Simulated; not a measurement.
Po I, 84 electrons, occupied as [Hg] 6p4. All-electron calculation, non-relativistic Kohn-Sham, r2SCAN, spin-polarised, spherical densities, point nucleus; open shells are filled with parallel spins first (spin-orbit coupling, left out, can overturn this in heavy ions); meta-GGA in the generalised Kohn-Sham scheme; relativity is left out, which matters for an element this heavy. Program: a radial shooting solver on a logarithmic mesh with Libxc functionals. Some entries of the table are withheld. Estimate them.

orbital,occ.,eigenvalue (Ry),<r> (bohr),r(max) (bohr)
1s up,1,-6112.618,0.01802,0.01196
1s down,1,-6112.615,0.01802,0.01196
2s up,1,-1038.322,0.07567,0.06485
2s down,1,-1038.322,0.07567,0.06485
2p up,3,-1000.450,0.06391,0.05028
2p down,3,-1000.448,0.06391,0.05028
3s up,1,-251.1948,0.1898,0.1763
3s down,1,-251.1942,0.1898,0.1763
3p up,3,-233.1077,0.1805,0.1656
3p down,3,-233.1062,0.1805,0.1656
3d up,5,-199.3993,0.1572,0.1299
3d down,5,-199.3977,0.1572,0.1299
4s up,1,-57.81459,0.4123,0.3897
4s down,1,-57.81193,0.4123,0.3897
4p up,3,-49.72557,0.4144,0.3878
4p down,3,-49.72248,0.4144,0.3878
4d up,5,-34.79409,0.4170,0.3782
4d down,5,-34.79067,0.4170,0.3782
4f up,7,-14.53459,0.4205,0.3315
4f down,7,-14.53077,0.4204,0.3315
5s up,1,-10.30925,0.9037,0.8386
5s down,1,-10.30120,0.9041,0.8390
5p up,3,-7.49525,0.9618,0.8770
5p down,3,-7.48835,0.9618,0.8774
5d up,5,-2.83759,(1),(2)
5d down,5,-2.82483,(3),(4)
6s up,1,-1.05142,2.347,2.037
6s down,1,-0.93442,2.345,2.024
6p up,3,(5),2.835,2.380
6p down,1,(6),2.900,2.379

Answer. 
(1) 5d up <r> (bohr): 1.158
(2) 5d up r(max) (bohr): 0.9903
(3) 5d down <r> (bohr): 1.152
(4) 5d down r(max) (bohr): 0.9902
(5) 6p up eigenvalue (Ry): -0.48425
(6) 6p down eigenvalue (Ry): -0.37117

The run behind this took 0.29 s of wall time on one thread (processor not recorded).
